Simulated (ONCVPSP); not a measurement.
**At (Z = 85): ONCV pseudisation with PBE, scalar-relativistic reference atom.**

At (Z = 85), optimised norm-conserving Vanderbilt (ONCV), made with ONCVPSP 4.0.1 (PBE, scalar-relativistic). Core [Kr] 4d10 4f14 5s2, reference 5p6 5d10 6s2 6p3 (charge +2). Waves: 6s: rc 1.35 bohr, ncon 3, nbas 7, qcut 5.6 1/bohr, 3 projectors, debl 2.5 Ha; 5p+6p: rc 1.40 bohr, ncon 5, nbas 8, qcut 7.8 1/bohr, 2 projectors; 5d: rc 1.55 bohr, ncon 4, nbas 8, qcut 10.4 1/bohr, 2 projectors, debl 1.7 Ha; f scattering state at 0.3 Ha: rc 1.65 bohr, ncon 4, nbas 7, qcut 7.7 1/bohr, 2 projectors, debl 3.5 Ha. Local part: polynomial inside 1.20 bohr (lpopt 2, dvloc0 6 Ha). Core correction: Teter function, fcfact 2.5, rcfact 1.6.

All-electron outer shells of the reference configuration (PBE, scalar-relativistic, ld1.x):

```csv
shell,level (eV),outermost node (bohr),outermost maximum (bohr)
4f,-213.73,–,0.33
5s,-205.69,0.43,0.74
5p,-135.97,0.46,0.82
5d,-58.65,0.49,0.97
6s,-37.24,0.93,1.68
6p,-23.07,1.07,2.08
```

Is a potential produced?

No. ONCVPSP 4.0.1 stopped with "ERROR pspot: first pseudo wave function has node, program will stop": the optimised pseudo-wave of the first projector has a node, so the radial equation cannot be inverted for a potential. It happened in the s channel.

Time and hardware: the ONCVPSP run behind this lasted 0.38 s of wall time on one thread (processor not recorded).
